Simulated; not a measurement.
The gradient vanishes at this geometry of Ti2H8.

```xyz
10

Ti     0.0977     0.2152    -1.4948
Ti    -0.0973    -0.2154     1.4947
H      1.6781     0.3118    -2.1083
H     -0.9591     1.4000    -2.0954
H     -0.5204    -1.2503    -2.0360
H     -0.3669    -0.9455    -0.1740
H      0.3663     0.9456     0.1740
H      0.5157     1.2523     2.0358
H     -1.6773    -0.3164     2.1084
H      0.9631    -1.3972     2.0956
```
Charge 0, spin multiplicity 1.

Task: Is this stationary point a minimum or a saddle point for PBE0-D3(BJ)/def2-TZVP, restricted? Give the evidence from the Hessian.

Result: First-order saddle, 45i cm⁻¹. Harmonic wavenumbers (cm⁻¹): 45i, 62, 156, 239, 257, 290, 410, 446, 477, 565, 596, 619 (the lowest ones). The lowest imaginary mode moves mainly H6, H7, H4, H10, H3. Stepping along it and relaxing lowers the energy by 0.42 kJ/mol: the network is kept, and the end is three-dimensional, 11 bonds (2 H with 2 neighbours, 2 Ti with 6 neighbours) (that point against this one: sorted bond angles differing by up to 22°; H–Ti–H–Ti torsions 0/48° against 0/2°), and the point group is then C2h (minimum). The finite-difference Hessian keeps the D3 coordination weights fixed. Another start of this set ends 51.1 kJ/mol lower than the final point (three-dimensional, 12 bonds (3 H with 2 neighbours, 1 Ti with 6 neighbours, 1 Ti with 7 neighbours); Cs).
